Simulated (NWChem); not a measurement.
|  | SMILES | formula | geometry optimised at |
|---|---|---|---|
| A | [Cl][Pb][I] | PbICl, singlet | PBE-D3(BJ)/def2-SVP |
| B | F[SiH]1OC(=C)O1 | C2H3FO2Si | PBE-D3(BJ)/def2-SVP |
| C | C1[SiH2]N[SiH2]1 | CH7NSi2 | PBE-D3(BJ)/def2-SVP |
| D | C=C=CCCl | C4H5Cl | B3LYP/6-31G* (spherical d) |

Q: Rank by dipole moment, lowest first, as NWChem gives it at BHandHLYP/def2-SVP; def2 core potentials past Kr. Flexible species stand in one conformer each, which need not be the lowest.

A: C (0.37 D), B (1.70 D), D (2.17 D), A (4.59 D)
